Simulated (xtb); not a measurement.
Intended: H$_{12}$MgO$_{6}$ (SMILES [OH2]->[Mg+2](<-[OH2])(<-[OH2])(<-[OH2])(<-[OH2])<-[OH2]), charge +2, singlet, geometry from GFN2-xTB (such geometries of metal compounds can be far from the true shape), atoms displaced at random by about 0.06 Å a coordinate, GFN2-xTB (xtb).

Here is a job for xtb.
```
$ xtb mol.xyz --gfn 2 --chrg 2 --uhf 0 --opt --cycles 2 --json

# file mol.xyz
19

Mg    -0.03454038     0.01473431     0.10992366
O     -0.68337699     1.65127981    -0.85206629
H     -1.46997814     1.71770763    -1.35086629
H     -0.28032981     2.41802451    -0.89122318
O      1.54286774     1.13132408     0.67376853
H      1.55823532     1.59619492     1.52307982
H      2.50120951     1.11095067     0.30177608
O      1.00096508    -0.52096831    -1.56929699
H      1.64480590    -1.19908531    -1.61585340
H      1.07346568    -0.04584110    -2.44087903
O     -1.08853102     0.49939158     1.57338150
H     -1.52347839     1.19076428     1.71811520
H     -1.07785994    -0.15729085     2.55942881
O     -1.61363612    -1.00948446    -0.66702312
H     -1.57897289    -1.52911290    -1.49202055
H     -2.52292070    -1.21223808    -0.17684225
O      0.63550645    -1.62715450     0.83370818
H      0.27584160    -2.50600677     0.89040018
H      1.50167626    -1.56488665     1.45360207
```

The log (banner, timings and long lists left out):

```
 ---------------------------------------------------------------------------
     1  12 Mg   2.585 --    11 O    0.442    17 O    0.427     2 O    0.419
                            14 O    0.406     5 O    0.403     8 O    0.401
     2   8 O    2.209 --     4 H    0.863     3 H    0.862     1 Mg   0.419
     3   1 H    0.872 --     2 O    0.862
     4   1 H    0.872 --     2 O    0.863
     5   8 O    2.194 --     6 H    0.866     7 H    0.863     1 Mg   0.403
     6   1 H    0.875 --     5 O    0.866
     7   1 H    0.873 --     5 O    0.863
     8   8 O    2.193 --     9 H    0.865    10 H    0.864     1 Mg   0.401
     9   1 H    0.875 --     8 O    0.865
    10   1 H    0.874 --     8 O    0.864
    11   8 O    2.232 --    13 H    0.864    12 H    0.860     1 Mg   0.442
    12   1 H    0.870 --    11 O    0.860
    13   1 H    0.872 --    11 O    0.864
    14   8 O    2.196 --    15 H    0.864    16 H    0.864     1 Mg   0.406
    15   1 H    0.873 --    14 O    0.864
    16   1 H    0.874 --    14 O    0.864
    17   8 O    2.218 --    19 H    0.864    18 H    0.860     1 Mg   0.427
    18   1 H    0.870 --    17 O    0.860
    19   1 H    0.873 --    17 O    0.864
 ---------------------------------------------------------------------------

Topologies differ in total number of bonds
Writing topology from bond orders to xtbtopo.mol

molecular dipole:
                 x           y           z       tot (Debye)
 q only:        0.033      -0.028       0.268
   full:        0.100      -0.049       0.367       0.976
molecular quadrupole (traceless):
                xx          xy          yy          xz          yz          zz
 q only:        0.538       0.248      -0.008      -0.120       0.138      -0.530
  q+dip:        0.690       0.430      -0.131      -0.114       0.172      -0.559
   full:        0.650       0.329      -0.194      -0.086       0.146      -0.456

optimized geometry written to: xtbopt.xyz

           -------------------------------------------------
          | TOTAL ENERGY              -30.286033458967 Eh   |
          | GRADIENT NORM               0.051465490101 Eh/α |
          | HOMO-LUMO GAP               7.893908900365 eV   |
           -------------------------------------------------

normal termination of xtb
```

### Question
What went wrong, and how is it mended?

### Answer
--cycles 2 stops the optimiser early. The run doesn't converge: `*** FAILED TO CONVERGE GEOMETRY OPTIMIZATION IN 2 ITERATIONS ***`. Mend: leave the default.
```diff
-$ xtb mol.xyz --gfn 2 --chrg 2 --uhf 0 --opt --cycles 2 --json
+$ xtb mol.xyz --gfn 2 --chrg 2 --uhf 0 --opt --json
```
The mended run converges to -30.28884 Eh.
